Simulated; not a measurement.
Consider the hydrogen abstraction from the Sn–H bond: `O=C=[N][SnH3]` + H• → `O=C=[N][SnH2]`• + H₂.

Calculated with an electronic-structure code (gas phase, PBE0-D4/def2-TZVP geometries, no zero-point term in ΔE). CBS: MP2 limit from def2 TZ/QZ plus the TZ coupled-cluster correction, frozen cores. This one scheme is used for every species, atoms too. Functionals use def2-TZVPP. HSE06 is defined as in plane-wave codes. No spin–orbit coupling; open shells (•) take unrestricted orbitals. def2 core potentials past Kr. Bonds to Sn are less sure, by a few kJ/mol each and by 10 to 20 or more in all where they break to atoms, as the def2 sets lack core-valence functions.

```tsv
level	ΔE (kJ/mol)
PBE0-D4	-123.2
r2SCAN0-D4	-132.2
HSE06-D4	-124.0
BHLYP-D4	-130.4
PBE	-133.0
revPBE	-143.1
r2SCANh	-135.4
HF/CBS(def2)	-99.5
```

What does CCSD(T)/CBS give? (Estimate.)

The program gave: -122.8 kJ/mol. The listed levels differ from it by -0.4, -9.4, -1.2, -7.6, -10.2, -20.3, -12.6, 23.3 kJ/mol.

Largest T1 diagnostic among the species: 0.018.

In def2-TZVPP, CCSD(T) changes the Hartree–Fock value by −23.3 kJ/mol (the triples alone add +0.8 kJ/mol) and MP2 changes it by −13.4 kJ/mol. From BLYP to BHLYP (50 % exact exchange), in def2-TZVPP and without D4, ΔE moves by +21.3 kJ/mol. Leaving LDA and LC-ωPBE aside and taking each functional with its dispersion term where it has one, the values, not all of them listed here, spread over 35.5 kJ/mol, from BLYP-D4 to PBE-QIDH. LDA lies +5.9 kJ/mol from PBE without D4.

CCSD(T)/CBS has its own doubt, a few kJ/mol and more with outer-core shells, so smaller differences from it don't rank the levels.

Wall times of runs on species here (2 to 7 atoms): BLYP-D4/def2-TZVPP single point (3 runs), 0.1 to 1.1 s each; PBE0-D4/def2-TZVPP single point (3 runs), 0.05 to 1.5 s each; PBE0-D4/def2-TZVP relaxation (3 runs), 0.15 to 15 s each; CCSD(T)/def2-TZVPP single point (3 runs), 0.1 to 71 s each. They ran on 2 to 4 threads of Arm Neoverse V2 or Intel Xeon Platinum 8581C (where recorded). Some hosts were shared, and the program was a development build.
